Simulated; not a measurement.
Reactions of B2FH5OSi, SMILES `OBB(F)[SiH3]`.

Program: an electronic-structure code. Geometries: PBE0-D4/def2-TZVP. ΔE: electronic, gas phase. CBS: MP2 limit from def2 TZ/QZ plus the TZ coupled-cluster correction, frozen cores. This one scheme is used for every species. Functionals use def2-TZVPP. Elements past krypton have def2 core potentials. For Se, Te outer-core shells are correlated without core-valence functions, which leaves a few kJ/mol of doubt a bond. Scalar relativity is left out up to krypton. One conformer a species, not always the lowest.

```tsv
reaction	CCSD(T)/CBS(def2) (kJ/mol)
`OBB(F)[SiH3]` + H₂Te → `OB[TeH]` + `FB[SiH3]`	-84
`OBB(F)[SiH3]` + H₂ → `OBB[SiH3]` + H–F	?
`OBB(F)[SiH3]` + `CBC` → `CBCBO` + `FB[SiH3]`	?
`OBB(F)[SiH3]` + `C=N` → `C=NB(F)[SiH3]` + `BO`	-130
`OBB(F)[SiH3]` + `OCF` → `OBOCF` + `FB[SiH3]`	-163
`OBB(F)[SiH3]` + H₂Se → `FB([SiH3])[SeH]` + `BO`	-115
```

Fill in the missing values. (An estimate is asked.)

The calculation gave: `OBB(F)[SiH3]` + H₂ → `OBB[SiH3]` + H–F: +94.3 kJ/mol; `OBB(F)[SiH3]` + `CBC` → `CBCBO` + `FB[SiH3]`: -50.2 kJ/mol.

Largest T1 diagnostic: 0.015, for `OBB(F)[SiH3]`.

Wall-clock times of runs on species here (2 to 13 atoms): PBE0-D4/def2-TZVPP single point (16 runs), 0.05 to 6.5 s each; CCSD(T)/def2-TZVPP single point (16 runs), 0.1 s to 3 min each. They ran on 2 to 4 threads of various AMD EPYC, Arm Neoverse and Intel Xeon processors (where recorded). Some hosts were shared, so the times are rough. The program was a development build.
